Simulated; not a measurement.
Reactions of CH7BO2Si (`BOCO[SiH3]`).

Gas-phase electronic energies from the program, PBE0-D4/def2-TZVP geometries. CCSD(T)/CBS adds triple-zeta CCSD(T) − MP2 to the extrapolated MP2 energy (def2 sets, frozen cores). This one scheme is used for every species. For Ga, Sc, Se outer-core shells are correlated without core-valence functions, which leaves a few kJ/mol of doubt a bond. Scalar relativity is left out up to krypton. One conformer a species, not always the lowest.

| reaction | CCSD/CBS(def2) (eV) | CCSD(T)/CBS(def2) (eV) |
| --- | --- | --- |
| `BOCO[SiH3]` + `N=C(N)[SeH]` → `N=C(N)[Se][SiH3]` + `BOCO` | 0.23 | 0.19 |
| `BOCO[SiH3]` → `C[SiH](O)BO` | -1.26 | -1.28 |
| `BOCO[SiH3]` + `OC(F)(F)F` → `FC(F)(F)O[SiH3]` + `BOCO` | -0.02 | -0.02 |
| `BOCO[SiH3]` + `[NH2][Sc]([OH])[OH]` → `[NH2][Sc]([OH])[O][SiH3]` + `BOCO` | -0.33 | -0.33 |
| `BOCO[SiH3]` → `OCOB[SiH3]` | 1.13 | 1.10 |
| `BOCO[SiH3]` + `C[O][AlH][SH]` → `C[O][AlH][S][SiH3]` + `BOCO` | 0.25 | 0.22 |
| `BOCO[SiH3]` + `COB(O)S` → `COB(S)O[SiH3]` + `BOCO` | -0.04 | -0.04 |
| `BOCO[SiH3]` + `[OH][GaH2]` → `[BH2][GaH][OH]` + `OCO[SiH3]` | 1.67 | 1.68 |
| `BOCO[SiH3]` + `O[SiH](S)Cl` → `BO[SiH](S)Cl` + `OCO[SiH3]` | 0.16 | 0.18 |
| `BOCO[SiH3]` + `[SiH3][SiH2][SeH]` → `B[Se][SiH2][SiH3]` + `OCO[SiH3]` | 0.61 | 0.58 |

Largest T1 diagnostic: 0.016, for `[NH2][Sc]([OH])[OH]`.

Wall-clock times of runs on species here: PBE0-D4/def2-TZVP vibrational analysis (16 runs), 54 s to 3.2 min each. They ran on 2 to 4 threads of various AMD EPYC, Arm Neoverse and Intel Xeon processors (where recorded), plus one NVIDIA H100 GPU for one of the runs. Some shared hosts and GPUs; development build.
